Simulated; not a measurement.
## Nudged elastic band run: F$_{2}$GeH$_{5}$P

Input file:

```yaml
crystal:
  periodic: [false, false, false]
  atoms:
    - { symbol: Ge, position_ang: [0.955131, -0.149055, -0.719403] }
    - { symbol: F, position_ang: [-0.290785, 0.098358, 0.471127] }
    - { symbol: F, position_ang: [2.434045, 0.269994, 0.086195] }
    - { symbol: H, position_ang: [0.726938, 0.859829, -1.849316] }
    - { symbol: H, position_ang: [0.999165, -1.645069, -1.04434] }
    - { symbol: P, position_ang: [-3.576996, 0.116134, 2.596372] }
    - { symbol: H, position_ang: [-4.380742, 0.32628, 1.43098] }
    - { symbol: H, position_ang: [-3.715739, -1.305961, 2.525997] }
    - { symbol: H, position_ang: [-2.355316, 0.117391, 1.855088] }
basis:
  gaussian: { orbitals: def2-SVP }
hamiltonian:
  xc: b3lyp
neb:
  order_check: false
  images: 7
  f_tol: 0.03
  max_iterations: 60
  final_atoms:
    - { symbol: Ge, position_ang: [-0.638843, -0.48953479, -0.37342034] }
    - { symbol: F, position_ang: [-0.5164361, 1.59631437, 2.10165683] }
    - { symbol: F, position_ang: [0.46416088, -0.48338015, 1.04537588] }
    - { symbol: H, position_ang: [-0.27827074, 0.7907957, -1.14409857] }
    - { symbol: H, position_ang: [-0.22928945, -1.76628483, -1.13078991] }
    - { symbol: P, position_ang: [-2.84331189, -0.52565716, 0.35666034] }
    - { symbol: H, position_ang: [-2.62629335, -1.67260969, 1.18142315] }
    - { symbol: H, position_ang: [-2.53810764, 0.40965278, 1.39029575] }
    - { symbol: H, position_ang: [0.00209229, 0.82860477, 1.92559686] }
  initial_path:
    images:
      - { positions_ang: [[0.955131, -0.149055, -0.719403], [-0.290785, 0.098358, 0.471127], [2.434045, 0.269994, 0.086195], [0.726938, 0.859829, -1.849316], [0.999165, -1.645069, -1.04434], [-3.576996, 0.116134, 2.596372], [-4.380742, 0.32628, 1.43098], [-3.715739, -1.305961, 2.525997], [-2.355316, 0.117391, 1.855088]] }
      - { positions_ang: [[0.72234314, -0.13308147, -0.53265759], [-0.22775357, 0.08178611, 0.86665088], [2.23118732, 0.15361342, -0.05465438], [0.38916927, 0.9404093, -1.53276624], [0.56101304, -1.56883928, -0.89354021], [-3.29164082, 0.10755487, 2.13577929], [-4.09082521, 0.04232173, 1.06730264], [-3.42402037, -1.04525547, 2.42619081], [-2.07377181, 0.1093918, 1.8703948]] }
      - { positions_ang: [[0.48955528, -0.11710795, -0.34591218], [-0.16472213, 0.06521422, 1.26217477], [2.02832964, 0.03723284, -0.19550377], [0.05140054, 1.0209896, -1.21621648], [0.12286108, -1.49260956, -0.74274042], [-3.00628564, 0.09897575, 1.67518657], [-3.80090842, -0.24163654, 0.70362528], [-3.13230174, -0.78454995, 2.32638462], [-1.79222762, 0.1013926, 1.88570161]] }
      - { positions_ang: [[0.25676741, -0.10113442, -0.15916677], [-0.1016907, 0.04864233, 1.65769865], [1.82547196, -0.07914774, -0.33635315], [-0.28636819, 1.1015699, -0.89966672], [-0.31529087, -1.41637984, -0.59194063], [-2.72093045, 0.09039662, 1.21459386], [-3.51099163, -0.52559482, 0.33994792], [-2.84058311, -0.52384442, 2.22657843], [-1.51068342, 0.0933934, 1.90100841]] }
      - { positions_ang: [[0.02397955, -0.08516089, 0.02757864], [-0.03865926, 0.03207044, 2.05322254], [1.62261428, -0.19552832, -0.47720253], [-0.62413691, 1.1821502, -0.58311696], [-0.75344283, -1.34015012, -0.44114084], [-2.43557527, 0.08181749, 0.75400114], [-3.22107484, -0.80955309, -0.02372944], [-2.54886448, -0.26313889, 2.12677224], [-1.22913923, 0.0853942, 1.91631522]] }
      - { positions_ang: [[-0.14172609, -0.18625437, -0.07267111], [-0.15810347, 0.42313142, 2.06533111], [1.33300093, -0.26749128, -0.09655793], [-0.53767037, 1.08431158, -0.72336236], [-0.62240449, -1.4466838, -0.61355311], [-2.53750943, -0.07005117, 0.65466594], [-3.07237947, -1.02531724, 0.27755871], [-2.54617527, -0.09494098, 1.94265312], [-0.92133135, 0.27119684, 1.91863563]] }
      - { positions_ang: [[-0.30743172, -0.28734784, -0.17292085], [-0.27754768, 0.8141924, 2.07743968], [1.04338758, -0.33945424, 0.28408668], [-0.45120383, 0.98647295, -0.86360776], [-0.49136614, -1.55321748, -0.78596538], [-2.63944358, -0.22191983, 0.55533074], [-2.9236841, -1.24108139, 0.57884685], [-2.54348606, 0.07325694, 1.75853399], [-0.61352347, 0.45699948, 1.92095604]] }
      - { positions_ang: [[-0.47313736, -0.38844132, -0.27317059], [-0.39699189, 1.20525339, 2.08954826], [0.75377423, -0.41141719, 0.66473128], [-0.36473729, 0.88863433, -1.00385316], [-0.36032779, -1.65975115, -0.95837764], [-2.74137773, -0.3737885, 0.45599554], [-2.77498872, -1.45684554, 0.880135], [-2.54079685, 0.24145486, 1.57441487], [-0.30571559, 0.64280213, 1.92327645]] }
      - { positions_ang: [[-0.638843, -0.48953479, -0.37342034], [-0.5164361, 1.59631437, 2.10165683], [0.46416088, -0.48338015, 1.04537588], [-0.27827074, 0.7907957, -1.14409857], [-0.22928945, -1.76628483, -1.13078991], [-2.84331189, -0.52565716, 0.35666034], [-2.62629335, -1.67260969, 1.18142315], [-2.53810764, 0.40965278, 1.39029575], [0.00209229, 0.82860477, 1.92559686]] }
```

Run as:

```bash
$ dft run input.yaml --threads 2 --pin off --max-ram 3072MiB --backend cpu --events-out ev --progress --plain --runs-dir out
```

Output, in part (warnings, iteration lines, the closing report on the highest movable image, with atoms numbered from 0):

```
NEB end point (image 0): max|allowed force component| = 1.879e-2 eV/Å (the criterion of neb.relax_end_points is 1.000e-2)
NEB end point (image 8): max|allowed force component| = 2.141e-2 eV/Å (the criterion of neb.relax_end_points is 1.000e-2)
NEB iter   1: max|band force component| = 1.091e2 eV/Å  barrier→ = 25.3161 eV  barrier← = 25.0837 eV  Δτ_max = 0.1991 Å  (224 SCF iters)
NEB iter   2: max|band force component| = 4.060e1 eV/Å  barrier→ = 8.6366 eV  barrier← = 8.4042 eV  Δτ_max = 0.1990 Å  (205 SCF iters)
NEB iter   3: max|band force component| = 2.142e1 eV/Å  barrier→ = 4.3763 eV  barrier← = 4.1439 eV  Δτ_max = 0.2000 Å  (196 SCF iters)
NEB iter   4: max|band force component| = 1.141e1 eV/Å  barrier→ = 2.1954 eV  barrier← = 1.9630 eV  Δτ_max = 0.1993 Å  (198 SCF iters)
NEB iter   5: max|band force component| = 4.951e0 eV/Å  barrier→ = 2.1095 eV  barrier← = 1.8771 eV  Δτ_max = 0.1950 Å  (189 SCF iters)
NEB iter   6: max|band force component| = 3.099e0 eV/Å  barrier→ = 2.1019 eV  barrier← = 1.8695 eV  Δτ_max = 0.1985 Å  (188 SCF iters)
NEB iter   7: max|band force component| = 1.980e0 eV/Å  barrier→ = 1.8644 eV  barrier← = 1.6320 eV  Δτ_max = 0.2000 Å  (194 SCF iters)
NEB iter   8: max|band force component| = 9.977e-1 eV/Å  barrier→ = 1.6198 eV  barrier← = 1.3874 eV  Δτ_max = 0.2000 Å  (199 SCF iters)
NEB iter   9: max|band force component| = 1.047e0 eV/Å  barrier→ = 1.3928 eV  barrier← = 1.1604 eV  Δτ_max = 0.1006 Å  (196 SCF iters)
NEB iter  10: max|band force component| = 1.390e0 eV/Å  barrier→ = 1.4320 eV  barrier← = 1.1996 eV  Δτ_max = 0.0501 Å  (189 SCF iters)
NEB iter  11: max|band force component| = 8.872e-1 eV/Å  barrier→ = 1.4254 eV  barrier← = 1.1930 eV  Δτ_max = 0.0503 Å  (180 SCF iters)
NEB iter  12: max|band force component| = 8.526e-1 eV/Å  barrier→ = 1.4187 eV  barrier← = 1.1863 eV  CI = image 4  Δτ_max = 0.1021 Å  (178 SCF iters)
NEB iter  13: max|band force component| = 1.186e0 eV/Å  barrier→ = 1.5466 eV  barrier← = 1.3142 eV  CI = image 4  Δτ_max = 0.1958 Å  (180 SCF iters)
NEB iter  14: max|band force component| = 1.334e0 eV/Å  barrier→ = 1.5842 eV  barrier← = 1.3518 eV  CI = image 4  Δτ_max = 0.2000 Å  (196 SCF iters)
NEB iter  15: max|band force component| = 1.819e0 eV/Å  barrier→ = 2.0886 eV  barrier← = 1.8562 eV  CI = image 4  Δτ_max = 0.2000 Å  (193 SCF iters)
NEB iter  16: max|band force component| = 1.417e0 eV/Å  barrier→ = 2.3017 eV  barrier← = 2.0693 eV  CI = image 4  Δτ_max = 0.1989 Å  (192 SCF iters)
NEB iter  17: max|band force component| = 7.175e-1 eV/Å  barrier→ = 2.2544 eV  barrier← = 2.0221 eV  CI = image 4  Δτ_max = 0.2000 Å  (196 SCF iters)
NEB iter  18: max|band force component| = 5.406e-1 eV/Å  barrier→ = 2.2048 eV  barrier← = 1.9724 eV  CI = image 4  Δτ_max = 0.1976 Å  (193 SCF iters)
NEB iter  19: max|band force component| = 4.054e-1 eV/Å  barrier→ = 2.1634 eV  barrier← = 1.9310 eV  CI = image 4  Δτ_max = 0.1993 Å  (191 SCF iters)
NEB iter  20: max|band force component| = 3.955e-1 eV/Å  barrier→ = 2.1207 eV  barrier← = 1.8883 eV  CI = image 4  Δτ_max = 0.1817 Å  (197 SCF iters)
NEB iter  21: max|band force component| = 3.657e-1 eV/Å  barrier→ = 2.0781 eV  barrier← = 1.8457 eV  CI = image 4  Δτ_max = 0.1979 Å  (190 SCF iters)
NEB iter  22: max|band force component| = 2.369e-1 eV/Å  barrier→ = 2.0647 eV  barrier← = 1.8323 eV  CI = image 4  Δτ_max = 0.1964 Å  (190 SCF iters)
NEB iter  23: max|band force component| = 2.407e-1 eV/Å  barrier→ = 2.0629 eV  barrier← = 1.8305 eV  CI = image 4  Δτ_max = 0.1964 Å  (181 SCF iters)
NEB iter  24: max|band force component| = 4.113e-1 eV/Å  barrier→ = 2.0595 eV  barrier← = 1.8271 eV  CI = image 4  Δτ_max = 0.1002 Å  (189 SCF iters)
NEB iter  25: max|band force component| = 1.460e-1 eV/Å  barrier→ = 2.0591 eV  barrier← = 1.8267 eV  CI = image 4  Δτ_max = 0.1969 Å  (187 SCF iters)
NEB iter  26: max|band force component| = 1.767e-1 eV/Å  barrier→ = 2.0590 eV  barrier← = 1.8266 eV  CI = image 4  Δτ_max = 0.1001 Å  (181 SCF iters)
NEB iter  27: max|band force component| = 2.091e-1 eV/Å  barrier→ = 2.0589 eV  barrier← = 1.8266 eV  CI = image 4  Δτ_max = 0.1001 Å  (179 SCF iters)
NEB iter  28: max|band force component| = 2.707e-1 eV/Å  barrier→ = 2.0589 eV  barrier← = 1.8265 eV  CI = image 4  Δτ_max = 0.1989 Å  (180 SCF iters)
NEB iter  29: max|band force component| = 2.620e-1 eV/Å  barrier→ = 2.0589 eV  barrier← = 1.8265 eV  CI = image 4  Δτ_max = 0.1995 Å  (171 SCF iters)
NEB iter  30: max|band force component| = 2.974e-1 eV/Å  barrier→ = 2.0589 eV  barrier← = 1.8265 eV  CI = image 4  Δτ_max = 0.0998 Å  (175 SCF iters)
NEB iter  31: max|band force component| = 4.951e-1 eV/Å  barrier→ = 2.0589 eV  barrier← = 1.8265 eV  CI = image 4  Δτ_max = 0.0506 Å  (168 SCF iters)
NEB iter  32: max|band force component| = 1.937e-1 eV/Å  barrier→ = 2.0589 eV  barrier← = 1.8265 eV  CI = image 4  Δτ_max = 0.1008 Å  (177 SCF iters)
NEB iter  33: max|band force component| = 1.928e-1 eV/Å  barrier→ = 2.0589 eV  barrier← = 1.8265 eV  CI = image 4  Δτ_max = 0.1005 Å  (176 SCF iters)
NEB iter  34: max|band force component| = 1.580e-1 eV/Å  barrier→ = 2.0589 eV  barrier← = 1.8265 eV  CI = image 4  Δτ_max = 0.1006 Å  (173 SCF iters)
NEB iter  35: max|band force component| = 1.445e-1 eV/Å  barrier→ = 2.0589 eV  barrier← = 1.8265 eV  CI = image 4  Δτ_max = 0.1004 Å  (169 SCF iters)
NEB iter  36: max|band force component| = 1.085e-1 eV/Å  barrier→ = 2.0589 eV  barrier← = 1.8265 eV  CI = image 4  Δτ_max = 0.1006 Å  (171 SCF iters)
NEB iter  37: max|band force component| = 1.188e-1 eV/Å  barrier→ = 2.0589 eV  barrier← = 1.8265 eV  CI = image 4  Δτ_max = 0.0503 Å  (169 SCF iters)
NEB iter  38: max|band force component| = 9.527e-2 eV/Å  barrier→ = 2.0589 eV  barrier← = 1.8265 eV  CI = image 4  Δτ_max = 0.0502 Å  (178 SCF iters)
NEB iter  39: max|band force component| = 1.322e-1 eV/Å  barrier→ = 2.0589 eV  barrier← = 1.8265 eV  CI = image 4  Δτ_max = 0.0501 Å  (181 SCF iters)
NEB iter  40: max|band force component| = 7.445e-2 eV/Å  barrier→ = 2.0589 eV  barrier← = 1.8265 eV  CI = image 4  Δτ_max = 0.0926 Å  (172 SCF iters)
NEB iter  41: max|band force component| = 1.108e-1 eV/Å  barrier→ = 2.0589 eV  barrier← = 1.8265 eV  CI = image 4  Δτ_max = 0.0465 Å  (171 SCF iters)
NEB iter  42: max|band force component| = 7.775e-2 eV/Å  barrier→ = 2.0589 eV  barrier← = 1.8265 eV  CI = image 4  Δτ_max = 0.0465 Å  (181 SCF iters)
NEB iter  43: max|band force component| = 4.802e-2 eV/Å  barrier→ = 2.0589 eV  barrier← = 1.8265 eV  CI = image 4  Δτ_max = 0.0466 Å  (179 SCF iters)
NEB iter  44: max|band force component| = 3.339e-2 eV/Å  barrier→ = 2.0589 eV  barrier← = 1.8265 eV  CI = image 4  Δτ_max = 0.0467 Å  (182 SCF iters)
NEB iter  45: max|band force component| = 8.153e-2 eV/Å  barrier→ = 2.0589 eV  barrier← = 1.8265 eV  CI = image 4  Δτ_max = 0.0232 Å  (168 SCF iters)
NEB iter  46: max|band force component| = 2.119e-2 eV/Å  barrier→ = 2.0589 eV  barrier← = 1.8265 eV  CI = image 4  Δτ_max = 0.0000 Å  (346 SCF iters)
Total energy: -71309.00616683 eV, -2620.5576416507 hartree
Atom 0 at    -0.130678     0.010412    -0.156768 Å, force     0.000000    -0.000010     0.000004 eV/Å
Atom 1 at    -0.087888    -0.505999     1.803839 Å, force     0.000001    -0.000007    -0.000002 eV/Å
Atom 2 at     1.619569    -0.093850    -0.056148 Å, force     0.000005    -0.000001     0.000001 eV/Å
Atom 3 at    -0.329931     1.504987    -0.421007 Å, force    -0.000007     0.000004     0.000004 eV/Å
Atom 4 at    -0.448677    -1.141804    -1.113043 Å, force     0.000001    -0.000001    -0.000004 eV/Å
Atom 5 at    -2.691066    -0.077676     0.625125 Å, force    -0.000005     0.000009    -0.000005 eV/Å
Atom 6 at    -3.033581    -1.321752     1.236320 Å, force     0.000002    -0.000008    -0.000001 eV/Å
Atom 7 at    -2.938687     0.732882     1.774145 Å, force     0.000005    -0.000002    -0.000005 eV/Å
Atom 8 at    -1.163360    -0.419300     1.660237 Å, force    -0.000002     0.000015     0.000008 eV/Å
Dipole moment:    -0.314614     0.023991    -0.038753 e Å
```

The forces met the threshold. A structure lower than the first end lies on the path between it and the top, so the climb from that side starts below the end, which may itself be a saddle point or a shallow side well. Neighbouring images differ by up to 2.1 eV, so the band resolves the path poorly. A vibrational analysis at the climbing image gives one clearly imaginary mode, 713i cm⁻¹: a first-order saddle point. The orbitals stay closed-shell, which can raise the energy where a bond breaks towards radicals; this wasn't checked here.

Final band (atoms are numbered from 1 in the order of the input):

```tsv
image	path coordinate (Å)	energy (eV)	Ge1–F2 (Å)	P6–H9 (Å)	Ge1–P6 (Å)
0	0.00	0.00	1.74	1.43	5.62
1	2.08	0.00	1.74	1.43	5.31
2	4.17	0.00	1.74	1.43	4.80
3	6.26	-0.02	1.74	1.42	3.56
4	8.34	2.06	2.03	1.88	2.68
5	10.77	0.33	3.37	3.34	2.33
6	13.19	0.30	3.16	3.90	2.33
7	15.62	0.29	3.64	3.39	2.33
8	18.05	0.23	3.24	3.52	2.32
```

Time of the run: 11 min on 2 threads of Arm Neoverse V2, on a shared host, peak memory 0.24 GiB.
